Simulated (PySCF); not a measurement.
This PySCF input asks for the NMR shieldings of SMILES [AlH2][N]1[SiH2]CN[SiH2]1, CH9AlN2Si2; the geometry comes from GFN2-xTB.

```python
import basis_set_exchange as bse
import numpy as np
from pyscf import gto, dft
from pyscf.prop import nmr

atoms = """
Al    2.520405    0.371627    0.748516
N     0.835416    0.311999    0.129885
Si   -0.540699    1.372807    0.231235
C    -1.952937    0.117541   -0.058065
N    -1.319744   -1.124287   -0.453014
Si    0.370043   -1.199210   -0.657678
H     2.863026   -0.021831    2.203326
H     3.694148    0.748686   -0.183491
H    -0.521443    2.368543   -0.849651
H    -0.605747    2.008458    1.550610
H    -2.554572   -0.042336    0.843507
H    -2.641952    0.458931   -0.838479
H    -1.950546   -1.869116   -0.696053
H     0.806380   -1.178993   -2.062282
H     0.993810   -2.314830    0.069721
"""
names = dict.fromkeys(["Al", "N", "Si", "C", "H"], "pcSseg-1")
basis = {el: gto.basis.parse(bse.get_basis(n, elements=[el], fmt="nwchem")) for el, n in names.items()}
mol = gto.M(atom=atoms, basis=basis, charge=0, verbose=0)
mf = dft.RKS(mol, xc="PBE0")
mf.grids.level = 2
mf.grids.alignment = dft.numint.BLKSIZE   # the property module wants whole blocks of grid points
mf.conv_tol = 1e-9
mf.kernel()

calc = nmr.RKS(mf)   # GIAO
C = mf.mo_coeff
Co = C[:, mf.mo_occ > 0]
resp = mf.gen_response(singlet=True, hermi=2)
def vind(x):   # induced exchange potential for any number of trial vectors
    d = np.einsum("pi,xij,qj->xpq", C, 2 * x.reshape(-1, C.shape[1], Co.shape[1]), Co, optimize=True)
    return np.einsum("xpq,pi,qj->xij", resp(d - d.transpose(0, 2, 1)), C, Co, optimize=True).ravel()
mo1, _ = nmr.rhf.solve_mo1(calc, with_cphf=vind)
sigma = calc.kernel(mo1)
for i, s in enumerate(sigma):   # ppm
    print("%2d %-2s %9.2f" % (i, mol.atom_pure_symbol(i), np.trace(s) / 3))
```

**Question.** What are the results?

**Answer.** 
```
 0 Al    322.81
 1 N     230.50
 2 Si    377.82
 3 C     158.49
 4 N     258.68
 5 Si    379.60
 6 H      26.53
 7 H      26.49
 8 H      26.48
 9 H      26.44
10 H      28.66
11 H      28.75
12 H      31.66
13 H      26.17
14 H      26.11
```

These numbers come from an equivalent density-fitted implementation of the same equations, which agrees with the script to about 0.01 ppm for H and up to a few tenths of a ppm for heavy atoms, so last digits may differ.

Size and cost of the density-fitted run: 168 basis functions, 42 s wall time on 1 thread of an Arm Neoverse N1, shared host; peak memory 0.71 GiB.
